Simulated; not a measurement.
Species: Db. Configuration: [Rn] 5f14 6d2 7s2 7p1 (not the ground configuration).

Calculated with a radial shooting solver on a logarithmic mesh with Libxc functionals: scalar-relativistic Kohn-Sham, BLYP, spin-unpolarised, spherical densities, finite nucleus; Fermi nuclear charge, rms radius 5.96 fm (estimated from 0.836 A^(1/3) + 0.57 fm).

Energy parts (eV):
total: -1073479.00
kinetic: 1351139.46
electron-nucleus: -2798341.80
Hartree: 390175.12
exchange-correlation: -16451.78

Orbitals (lengths in bohr, moments of r in powers of bohr; r(90%) holds 90 % of the orbital's charge):
orbital  occ.  eigenvalue (eV)  r(90%)
1s          2        -161643.4  0.0208
2s          2        -31904.77  0.0730
2p          6        -25008.50  0.0743
3s          2        -8387.771   0.177
3p          6        -6527.505   0.192
3d         10        -5236.869   0.181
4s          2        -2301.626   0.368
4p          6        -1697.715   0.408
4d         10        -1205.874   0.431
4f         14        -724.8734   0.428
5s          2        -553.6852   0.725
5p          6        -356.8328   0.836
5d         10        -184.0146   0.977
6s          2         -86.6856    1.57
6p          6         -39.6878    2.03
5f         14         -26.2924    1.40
7s          2          -7.8951    4.39
6d          2          -4.9589    3.72
7p          1          -1.9907    7.33

The highest occupied level is 7p at -1.991 eV. The density falls to 0.001 e/bohr^3 at r = 5.16 bohr. The electron density at the nucleus is 2.138e+07 e/bohr^3 (large components only). Summed over all electrons, <r^2> = 101.6 bohr^2, which gives a Langevin (diamagnetic) susceptibility term of -80.5 x 10^-6 cm^3/mol.

Time and hardware: the calculation behind this took 0.15 s of wall time on one thread (processor not recorded).
